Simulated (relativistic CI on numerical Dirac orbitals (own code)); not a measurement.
# Radial parameters of No⁹⁺

Computed by Dirac-Coulomb-Breit CI, orbitals from a KLI potential per configuration, a model potential for QED, unscaled Slater integrals (own radial code, finite nucleus).

Slater integrals F^k, G^k are unscaled and averaged over j, outside the closed core [Kr] 4d10 4f14 5p6 5d10 6p6; ζ comes from projecting the Hamiltonian with its Breit term on Σ l·s of the shell.

- 5s2 5f7 6s2: F^2(5f,5f) = 116910, F^4(5f,5f) = 78042, F^6(5f,5f) = 57986, ζ(5f) = 6802 cm⁻¹; <r>(5f) = 0.8693, <r^2>(5f) = 0.8736 (bohr units).
- 5s2 5f9: F^2(5f,5f) = 115220, F^4(5f,5f) = 76800, F^6(5f,5f) = 57011, ζ(5f) = 6569.9 cm⁻¹; <r>(5f) = 0.8812, <r^2>(5f) = 0.8991 (bohr units).
- 5s2 5f8 6s: F^2(5f,5f) = 116070, F^4(5f,5f) = 77422, F^6(5f,5f) = 57500, ζ(5f) = 6684.6, G^3(5f,6s) = 53919 cm⁻¹; <r>(5f) = 0.8752, <r^2>(5f) = 0.8862, <r>(6s) = 1.11, <r^2>(6s) = 1.369 (bohr units).

Averages of the first 7 configurations, taken without configuration mixing, which lowers the lowest level and can move excited configurations by several eV; other configurations of the list can lie among them:

```json
{"Configuration": "5s2 5f7 6s2", "Parity": "odd", "States": "3432", "Average energy above the lowest level (eV)": "15.7"}
{"Configuration": "5s2 5f9", "Parity": "odd", "States": "2002", "Average energy above the lowest level (eV)": "125.6"}
{"Configuration": "5s2 5f8 6s", "Parity": "even", "States": "6006", "Average energy above the lowest level (eV)": "69.8"}
{"Configuration": "5s2 5f6 6s2 7s", "Parity": "even", "States": "6006", "Average energy above the lowest level (eV)": "80.2"}
{"Configuration": "5s2 5f5 6s2 7s2", "Parity": "odd", "States": "2002", "Average energy above the lowest level (eV)": "152.3"}
{"Configuration": "5s2 5f7 7s2", "Parity": "odd", "States": "3432", "Average energy above the lowest level (eV)": "255.0"}
{"Configuration": "5f9 6s2", "Parity": "odd", "States": "2002", "Average energy above the lowest level (eV)": "1023.6"}
```

Time and hardware: the calculation behind this took 3 s of wall time on one thread (processor not recorded).
